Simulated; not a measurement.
All-electron atom: neutral dubnium in [Rn] 5f14 6d2 7s2 7d1 (not the ground configuration).

All-electron calculation, scalar-relativistic Kohn-Sham, PBEsol, spin-polarised, spherical densities, finite nucleus; open shells are filled with parallel spins first (spin-orbit coupling, left out, can overturn this in heavy ions); Fermi nuclear charge, rms radius 5.96 fm (estimated from 0.836 A^(1/3) + 0.57 fm). Program: a radial shooting solver on a logarithmic mesh with Libxc functionals.

Energy parts (eV):
total: -1073194.06
kinetic: 1350543.04
electron-nucleus: -2797448.52
Hartree: 389883.68
exchange-correlation: -16172.27

Orbitals (lengths in bohr, moments of r in powers of bohr; r(max) is where P^2 peaks; r(90%) holds 90 % of the orbital's charge):
\begin{tabular}{lrrrrrr}
orbital & occ. & eigenvalue (eV) & <r> & r(90%) & <1/r> & r(max) \\ \hline
1s up & 1 & -161584.5 & 0.01106 & 0.0208 & 159.6 & 0.006216 \\
1s down & 1 & -161584.5 & 0.01106 & 0.0208 & 159.6 & 0.006216 \\
2s up & 1 & -31895.42 & 0.04636 & 0.0730 & 37.72 & 0.03881 \\
2s down & 1 & -31895.38 & 0.04636 & 0.0730 & 37.72 & 0.03881 \\
2p up & 3 & -25005.53 & 0.04521 & 0.0743 & 28.72 & 0.03477 \\
2p down & 3 & -25005.50 & 0.04521 & 0.0743 & 28.72 & 0.03477 \\
3s up & 1 & -8387.567 & 0.1203 & 0.177 & 13.66 & 0.1112 \\
3s down & 1 & -8387.558 & 0.1203 & 0.177 & 13.66 & 0.1112 \\
3p up & 3 & -6529.023 & 0.1279 & 0.192 & 11.19 & 0.1176 \\
3p down & 3 & -6529.014 & 0.1279 & 0.192 & 11.19 & 0.1176 \\
3d up & 5 & -5239.107 & 0.1173 & 0.181 & 10.19 & 0.09689 \\
3d down & 5 & -5239.085 & 0.1173 & 0.181 & 10.19 & 0.09689 \\
4s up & 1 & -2303.637 & 0.2573 & 0.368 & 5.989 & 0.2464 \\
4s down & 1 & -2303.610 & 0.2573 & 0.368 & 5.989 & 0.2464 \\
4p up & 3 & -1700.227 & 0.2836 & 0.409 & 5.038 & 0.2704 \\
4p down & 3 & -1700.202 & 0.2836 & 0.409 & 5.038 & 0.2704 \\
4d up & 5 & -1208.726 & 0.2928 & 0.431 & 4.531 & 0.2728 \\
4d down & 5 & -1208.695 & 0.2928 & 0.431 & 4.531 & 0.2728 \\
4f up & 7 & -727.9537 & 0.2806 & 0.428 & 4.186 & 0.2315 \\
4f down & 7 & -727.9261 & 0.2806 & 0.428 & 4.186 & 0.2315 \\
5s up & 1 & -556.6105 & 0.5154 & 0.725 & 2.805 & 0.4961 \\
5s down & 1 & -556.5466 & 0.5154 & 0.725 & 2.805 & 0.4961 \\
5p up & 3 & -359.7682 & 0.5894 & 0.836 & 2.347 & 0.5604 \\
5p down & 3 & -359.7153 & 0.5894 & 0.836 & 2.347 & 0.5604 \\
5d up & 5 & -187.0230 & 0.6747 & 0.977 & 1.983 & 0.6209 \\
5d down & 5 & -186.9699 & 0.6746 & 0.977 & 1.983 & 0.6209 \\
5f up & 7 & -29.4465 & 0.9003 & 1.40 & 1.463 & 0.7222 \\
5f down & 7 & -29.2336 & 0.8957 & 1.39 & 1.468 & 0.7218 \\
6s up & 1 & -89.9364 & 1.111 & 1.58 & 1.207 & 1.022 \\
6s down & 1 & -89.5405 & 1.108 & 1.57 & 1.211 & 1.021 \\
6p up & 3 & -43.1098 & 1.411 & 2.04 & 0.9194 & 1.250 \\
6p down & 3 & -42.2870 & 1.403 & 2.02 & 0.9257 & 1.245 \\
6d up & 2 & -8.3414 & 2.276 & 3.50 & 0.5609 & 1.788 \\
6d down & 0 & -7.1374 & 2.311 & 3.59 & 0.5569 & 1.776 \\
7s up & 1 & -11.0239 & 2.877 & 4.15 & 0.4364 & 2.529 \\
7s down & 1 & -9.9245 & 2.939 & 4.26 & 0.4271 & 2.555 \\
7d up & 1 & -0.7873 & 10.55 & 15.2 & 0.1119 & 9.678 \\
\end{tabular}

The highest occupied level is 7d up at -0.787 eV. The configuration is held as typed, so some empty levels lie below it. The electron density at the nucleus is 2.133e+07 e/bohr^3 (large components only). The spin density at the nucleus is -3.98 e/bohr^3 (1s -0.04, 2s -1.99, 3s 0.76, 4s 0.93, 5s 0.71, 6s -46.85, 7s 42.49).

The calculation behind this took 0.52 s of wall time on one thread (processor not recorded).
